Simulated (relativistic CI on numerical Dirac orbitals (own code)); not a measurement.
Method of calculation: Dirac-Coulomb-Breit CI, KLI orbitals optimised for each configuration, QED by a radiative potential, unscaled Slater integrals (own radial code, finite nucleus).

The strongest absorption lines from the ground level of an ion, among the configurations computed and to levels below about 505 eV (vacuum wavelength in Å, gf): 31.263 (4.8), 31.268 (2.4), 31.454 (2.9), 39.448 (12), 39.568 (23), 39.677 (16), 48.894 (1.9), 48.918 (2.4).

Question: Which ion is it?
A. Ts³⁸⁺
B. Ts⁴⁰⁺
C. Fl³⁷⁺
D. Rg³⁴⁺

Answer: B. Ts⁴⁰⁺ has 77 electrons and the ground level 5s²5p⁶5d⁹ ²D5/2; the strongest line goes to 5s²5p⁶5d⁸5f ²F°7/2. The pattern of lines fixes the number of electrons, and along that sequence the line energies rise steadily with the charge (about as its square where n changes within one kind of shell, about linearly where n is kept but much faster in heavy ions where fine structure, which grows about as Z⁴, sets the gap, and irregularly where shells cross), which fixes Z. Configurations outside the model, such as inner-shell arrays, can give stronger lines. At this charge energies of transitions that change n are usually good to better than 1 %, and those within a shell (Δn = 0) to a few per cent.

LS names give the leading component of a level, which can be under half, so a name can repeat, a term be missing and a line seem to break the LS rules.

Timing: the run behind this needed 4.3 s of wall time on one thread of Arm Neoverse N1. The host was shared with other jobs, which can slow a run.
